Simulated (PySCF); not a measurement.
Calculation: B3LYP-D3(BJ)/def2-TZVP // PBE0-D4/def2-SVP (PySCF). All species are isolated molecules in the gas phase. One relaxed conformer stands for a flexible species; it need not be the lowest. B3LYP has the VWN-RPA correlation part, as in Gaussian. Delta-SCF ions had no search for a lower state. 

Reference species (SMILES): `COc1cc2cccccc-2c1` (C–O–C–C torsion 0°) (neutral, multiplicity 1).

* **HOMO–LUMO gap**: 3.59 eV
* **vertical ionisation energy (Delta-SCF)**: 7.25 eV

Changed species: `COc1cccc2cccc-2c1` (C–O–C–C torsion 180°).

**Question.** Predict the effect on the HOMO–LUMO gap and vertical ionisation energy (Delta-SCF).

**Answer.** the HOMO–LUMO gap falls by 0.61 eV, to 2.98 eV; the vertical ionisation energy (Delta-SCF) drops by 0.35 eV, to 6.90 eV.
